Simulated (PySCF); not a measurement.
H₇B₃N₃, charge +1, singlet, at a GFN2-xTB geometry. Base run: SVWN5/6-31G in PySCF.

Here is a job for PySCF.
```python
from pyscf import gto, scf, dft

mol = gto.M(
    atom='''
B     0.86251219   -1.19327684    0.20470020
N     1.39506126    0.13710217    0.26582380
B     0.66986180    1.29721651    0.08876115
N    -0.82466883    1.14092094   -0.19571883
B    -1.41304089   -0.26903579   -0.26514000
N    -0.54097915   -1.31871608   -0.06312431
H     1.53770716   -2.12740221    0.36494437
H     2.38574493    0.21228932    0.45529505
H     1.11296446    2.37378670    0.14057704
H    -1.03809559    1.62294398   -1.07286357
H    -1.34412975    1.67284054    0.50748952
H    -2.55236918   -0.38238491   -0.48219127
H    -0.90438046   -2.26174200   -0.10372250
''',
    basis='6-31g',
    charge=1,
    verbose=4,
)

mf = dft.RKS(mol)
mf.xc = 'lda,vwn'
mf.kernel()
mf.analyze()
```

Variants of this job, named by their change:

```tsv
change	ΔE vs base (kcal/mol)	outcome
base	0.000	converged
reference = unrestricted	0.000	converged
charge = 3; multiplicity = 1	-	not converged
charge = 2; multiplicity = 4; reference = restricted open-shell	-	not converged
charge = 1; multiplicity = 5	-	not converged
charge = 2; multiplicity = 2	-	not converged
charge = 1; multiplicity = 3	-	not converged
charge = 0; multiplicity = 2	-99.7	converged
charge = 2; multiplicity = 4	-	not converged
charge = 0; multiplicity = 2; reference = restricted open-shell	-99.3	converged
```

Open shells are given as the SCF converged; they aren't shown to be the lowest states, and a large step between rows can be another state.

All states are at the same geometry, so the differences are vertical. Another spin state of an ion may lie lower. Anions depend strongly on diffuse functions, and one that lies above the neutral species isn't bound at this level. A row whose <S^2> is well above S(S+1) is a mixture of spin states.
